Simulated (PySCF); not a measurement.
Isomers of C3H7FOSi and their computed core-level spectra.

Level of theory: PySCF 2.14.0, delta-SCF UKS SCAN, pcX-2 on the ionised atom, pcseg-1 elsewhere, spin-free X2C. Geometries: PBE0-D3(BJ)/def2-SVP; isolated species, one conformer each.

Line lists (1s up to Mg, 2p3/2 beyond; areas count atoms within a level, one atom standing for each set equivalent by bonding):
1. C 1s: 291.09 (area 1), 291.83 (area 1), 292.33 (area 1) eV; O 1s: 538.61 eV; F 1s: 692.75 eV; Si 2p3/2: 107.80 eV
2. C 1s: 291.64 (area 1), 292.15 (area 1), 292.24 (area 1) eV; O 1s: 538.52 eV; F 1s: 692.21 eV; Si 2p3/2: 106.93 eV
3. C 1s: 291.12 (area 1), 292.34 (area 1), 292.49 (area 1) eV; O 1s: 537.96 eV; F 1s: 692.20 eV; Si 2p3/2: 107.35 eV
4. C 1s: 290.57 (area 1), 291.11 (area 1), 292.39 (area 1) eV; O 1s: 538.12 eV; F 1s: 692.18 eV; Si 2p3/2: 108.01 eV
5. C 1s: 290.56 (area 1), 290.73 (area 1), 293.47 (area 1) eV; O 1s: 538.21 eV; F 1s: 692.77 eV; Si 2p3/2: 107.20 eV

Structures:
A. `C/C(F)=C\O[SiH3]`
B. `O1[SiH2][C@H](F)CC1`
C. `F[Si@H]1CCCO1`
D. `[C@H]1([SiH2][C@H]1F)OC`
E. `C(F)C(=C)[SiH2]O`

**Question.** Match each list to its structure.

**Answer.** 
- 1 = A: another candidate has the same counts of sites, so positions decide. C 1s: 291.09 allylic carbon, 291.83 vinylic carbon bearing oxygen, 292.33 vinylic C–F carbon; O 1s: 538.61 silyl ether oxygen; F 1s: 692.75 vinyl fluorine; Si 2p3/2: 107.80 oxygen-bound silicon.
- 2 = D: another candidate has the same counts of sites, so positions decide. C 1s: 291.64 sp3 carbon bound to oxygen, 292.15 methoxy carbon, 292.24 sp3 C–F carbon; O 1s: 538.52 ether oxygen; F 1s: 692.21 alkyl fluorine; Si 2p3/2: 106.93 SiH2 silicon.
- 3 = B: another candidate has the same counts of sites, so positions decide. C 1s: 291.12 ring CH2 carbon, 292.34 sp3 carbon bound to oxygen, 292.49 sp3 C–F carbon; O 1s: 537.96 silyl ether oxygen; F 1s: 692.20 alkyl fluorine; Si 2p3/2: 107.35 oxygen-bound silicon.
- 4 = C: another candidate has the same counts of sites, so positions decide. C 1s: 290.57 sp3 carbon bound to silicon, 291.11 ring CH2 carbon, 292.39 sp3 carbon bound to oxygen; O 1s: 538.12 silyl ether oxygen; F 1s: 692.18 silicon-bound fluorine; Si 2p3/2: 108.01 fluorine-bound silicon.
- 5 = E: another candidate has the same counts of sites, so positions decide. C 1s: 290.56 fully substituted alkene carbon, 290.73 terminal =CH2 carbon, 293.47 sp3 C–F carbon; O 1s: 538.21 silanol oxygen; F 1s: 692.77 alkyl fluorine; Si 2p3/2: 107.20 oxygen-bound silicon.

For 2p shells one spin-free hole was relaxed; a mean-field spin–orbit operator and the ground-state splitting of the three 2p orbitals were then diagonalised within the shell. The shell's mean is (2 × 2p3/2 + 2p1/2)/3, and the degeneracies 2j + 1 give areas of 2:1.

Timing: 5 timed runs behind this (inputs of 13 atoms) took 45 to 87 s of wall time each (median 48 s), on one thread of Arm Neoverse N1 or Arm Neoverse V1. The hosts were shared, so the times are rough.
